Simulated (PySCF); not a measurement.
How methods differ on the ionisation energy of Md⁷³⁺

Md⁷³⁺ [Ar] 3d10 → Md⁷⁴⁺ [Ar] 3d9 [3d3/2^4 3d5/2^5, M_J = 5/2], as a difference of total energies. All numbers are calculated (PySCF 2.14, the two-component X2C-1e Hamiltonian, in an even-tempered Gaussian basis (15 s from 28 bohr⁻², ratio 2.8; 13 p from 36 bohr⁻², ratio 2.8; 8 d from 36 bohr⁻², ratio 2.8; 3 f from 130 bohr⁻², ratio 3)). Correlated levels: [Ne] frozen; the 70 highest virtual spinors dropped. "Screened" scales the spin-orbit matrix elements by Boettger's factors to mimic the two-electron term; Breit and QED terms are absent.

```csv
method,ionisation energy (eV)
GHF (spin-free),9559.7
GMP2 (spin-free),9561.1
GHF (screened spin-orbit),9439.2
GMP2 (screened spin-orbit),9440.7
```

Breit and QED terms and the two-electron picture change are absent.

The spin-free rows lack the spin-orbit shift.

For comparison: 9430 ± 90 eV (theoretical estimate listed by NIST; NIST Atomic Spectra Database, ionization energies).
